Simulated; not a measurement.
Reactions of BH₇O₂Si₂, SMILES `BO[SiH](O)[SiH3]`.

Calculated with an electronic-structure code (gas phase, PBE0-D4/def2-TZVP geometries, no zero-point term in ΔE). CBS: MP2 limit from def2 TZ/QZ plus the TZ coupled-cluster correction, frozen cores. This one scheme is used for every species. Functionals use def2-TZVPP. Elements past krypton have def2 core potentials. For Br, Ga, In, Se outer-core shells are correlated without core-valence functions, which leaves a few kJ/mol of doubt a bond. Scalar relativity is left out up to krypton. Each species was taken in one conformer, which may not be the lowest. Close contacts that the SMILES don't draw, and that count in the energies: Br···B 2.28 Å in `BC(F)Br`.

```tsv
reaction	r2SCAN-D4 (eV)	ωB97X-V (eV)	CCSD(T)/CBS(def2) (eV)
`BO[SiH](O)[SiH3]` + `NB(O)Cl` → `BOB(N)Cl` + `O[SiH](O)[SiH3]`	0.18	0.19	0.18
`BO[SiH](O)[SiH3]` + `S[SiH2][GaH2]` → `O[SiH]([SiH3])[GaH2]` + `BO[SiH2]S`	0.16	0.16	0.16
`BO[SiH](O)[SiH3]` + `[SiH3][SiH2][InH2]` → `B[SiH2][InH2]` + `O[SiH]([SiH3])O[SiH3]`	0.40	0.58	0.42
`BO[SiH](O)[SiH3]` + `OB1CO1` → `BOB1CO1` + `O[SiH](O)[SiH3]`	0.23	0.22	0.20
`BO[SiH](O)[SiH3]` + H₂S → `O[SiH]([SiH3])S` + `BO`	0.31	0.36	0.36
`BO[SiH](O)[SiH3]` + `C[SiH](C)[NH][AlH2]` → `BN[SiH](C)C` + `O[SiH]([SiH3])[O][AlH2]`	-0.63	-0.61	-0.61
`BO[SiH](O)[SiH3]` + `FC([SiH3])Br` → `BC(F)Br` + `O[SiH]([SiH3])O[SiH3]`	-0.15	0.00	-0.05
`BO[SiH](O)[SiH3]` + `[OH][AlH2]` → `O[SiH]([SiH3])[O][AlH2]` + `BO`	-0.29	-0.28	-0.28
`BO[SiH](O)[SiH3]` + ethanol → `BOCC` + `O[SiH](O)[SiH3]`	-0.17	-0.15	-0.15
`BO[SiH](O)[SiH3]` + `Cl[SiH2][SeH]` → `B[Se][SiH2]Cl` + `O[SiH](O)[SiH3]`	0.45	0.52	0.46
```

Largest T1 diagnostic: 0.015, for `B[SiH2][InH2]`.

Wall times of runs on species here (3 to 15 atoms): PBE0-D4/def2-TZVPP single point (25 runs), 0.25 to 10 s each on 2 to 4 threads; PBE0-D4/def2-TZVP vibrational analysis (21 runs), 2.9 s to 3.4 min each on 2 to 4 threads, plus one NVIDIA H100 GPU for 2 of the runs. They ran on various AMD EPYC, Arm Neoverse and Intel Xeon processors (where recorded). Some hosts and some GPUs were shared, and the program was a development build.
